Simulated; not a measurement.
The numbers below are computed, except where a source is named.
Pb, 82 electrons, occupied as [Hg] 6p2.

Code: a radial shooting solver on a logarithmic mesh with Libxc functionals. Model: Dirac Kohn-Sham, B86b exchange with PBE correlation, spin-unpolarised, spherical densities, finite nucleus; open shells are shared between the two j in proportion to 2j + 1; Fermi nuclear charge, rms radius 5.5012 fm.

Energy parts (eV):
part                       energy
total                  -569373.42
kinetic                 662073.46
electron-nucleus      -1440475.90
Hartree                 219684.90
exchange-correlation    -10655.88

Orbitals (lengths in bohr, moments of r in powers of bohr; r(90%) holds 90 % of the orbital's charge):
orbital      occ.  eigenvalue (eV)      <r^2>  r(90%)  small-component weight
1s1/2           2        -87924.20  0.0003575  0.0294                9.78e-02
2s1/2           2        -15713.57   0.005366   0.105                2.26e-02
2p1/2           2        -15096.90   0.003774  0.0918                2.27e-02
2p3/2           4        -12907.29   0.004956   0.104                1.99e-02
3s1/2           2        -3771.636    0.03477   0.256                7.59e-03
3p1/2           2        -3491.753    0.03158   0.248                7.54e-03
3p3/2           4        -3003.223    0.03792   0.270                6.75e-03
3d3/2           4        -2540.659    0.02892   0.244                6.64e-03
3d5/2           6        -2436.692    0.03064   0.251                6.42e-03
4s1/2           2        -853.8172     0.1667   0.551                2.61e-03
4p1/2           2        -732.3665     0.1691   0.559                2.52e-03
4p3/2           4        -612.8050     0.2003   0.608                2.21e-03
4d3/2           4        -414.3678     0.2082   0.633                2.01e-03
4d5/2           6        -392.0504     0.2190   0.648                1.93e-03
5s1/2           2        -143.5744     0.8186    1.22                7.02e-04
4f5/2           6        -135.2321     0.2434   0.716                1.57e-03
4f7/2           8        -130.2011     0.2503   0.726                1.54e-03
5p1/2           2        -102.1160     0.9401    1.32                6.15e-04
5p3/2           4         -79.7898      1.140    1.45                5.18e-04
5d3/2           4         -22.6555      1.903    1.94                3.25e-04
5d5/2           6         -20.0738      2.057    2.02                3.03e-04
6s1/2           2         -11.9892      6.097    3.41                9.93e-05
6p1/2    0.666667          -4.6000      10.63    4.62                5.57e-05
6p3/2     1.33333          -3.1371      14.61    5.45                3.95e-05

The highest occupied level is 6p3/2 at -3.137 eV. Summed over all electrons, <r^2> = 74.50 bohr^2, which gives a Langevin (diamagnetic) susceptibility term of -59 x 10^-6 cm^3/mol.

The run behind this needed 0.23 s of wall time on one thread (processor not recorded).
